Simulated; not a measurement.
Reaction R1 + R2 → P1, each structure at its B3LYP-D3(BJ)/def2-SVP stationary point, reached from a drawn start (curvature not checked).
R1: HF (SMILES F), charge 0, multiplicity 1.
R2, FH7O7Si2 (SMILES F.O[Si](O)(O)O[Si](O)(O)O) (charge 0, multiplicity 1):
```xyz
17

O      2.481    -0.010     1.069
Si     0.997    -0.620     0.761
O      1.035    -1.179    -0.828
O      0.611    -1.778     1.858
O     -0.222     0.498     0.817
Si    -1.628     0.741     0.005
O     -1.779     2.340    -0.351
O     -1.489    -0.255    -1.331
O     -2.997     0.264     0.773
H      2.946     0.287     0.263
H      0.160    -1.104    -1.265
H      1.342    -2.329     2.163
H     -0.959     2.835    -0.460
H     -2.308    -0.495    -1.781
H     -3.386     0.883     1.401
F      2.954     0.280    -1.585
H      2.241    -0.359    -1.511
```
P1, F2H8O7Si2 (SMILES F.F.O[Si](O)(O)O[Si](O)(O)O) (charge 0, multiplicity 1):
```xyz
19

O      1.8250     2.5028     0.3292
Si     1.1166     1.0938     0.8015
O      1.7392    -0.2378    -0.0114
O      1.3760     0.7288     2.3813
O     -0.4700     1.2351     0.3962
Si    -1.4380     0.3628    -0.6372
O     -2.4452     1.4152    -1.3999
O     -0.3808    -0.4371    -1.6342
O     -2.3438    -0.7653     0.1341
H      2.7718     2.5844     0.4954
H      1.2391    -0.3342    -0.8603
H      1.0142     1.3262     3.0455
H     -2.1003     2.2989    -1.5728
H     -0.5168    -1.4127    -1.6969
H     -3.2387    -0.5164     0.3905
F      0.8604    -2.3969     0.8397
H      1.3267    -1.5715     0.5946
F     -0.3842    -3.0047    -1.2211
H      0.0487    -2.8713    -0.3740
```

P less R. No zero-point or thermal terms. One arrangement of each flexible species, with no search for the lowest. No counterpoise correction.

Correlated levels freeze the cores.

Run with Gaussian orbitals. Each number belongs to the level named beside it.

Total energies in hartree:

```tsv
structure	PBE/def2-TZVPP	r2SCAN/def2-TZVPP	CCSD(T)/cc-pV(D+d)Z
R1	-100.393476	-100.446636	-100.228130
R2	-1209.439264	-1210.058185	-1207.672155
P1	-1309.849381	-1310.521833	-1307.919885
```

Question: Work out the reaction energy at each level in meV (1 hartree = 27211.38625 meV), and say how far PBE/def2-TZVPP lies from CCSD(T)/cc-pV(D+d)Z.

Answer: 
- PBE/def2-TZVPP: (-1309.849381) − (-100.393476) − (-1209.439264) = -0.016641 hartree = -452.8 meV
- r2SCAN/def2-TZVPP: (-1310.521833) − (-100.446636) − (-1210.058185) = -0.017012 hartree = -462.9 meV
- CCSD(T)/cc-pV(D+d)Z: (-1307.919885) − (-100.228130) − (-1207.672155) = -0.019600 hartree = -533.3 meV
PBE/def2-TZVPP less CCSD(T)/cc-pV(D+d)Z: 80.5 meV. CCSD(T)/cc-pV(D+d)Z is the level counted from, the highest shown, and no exact or measured value.
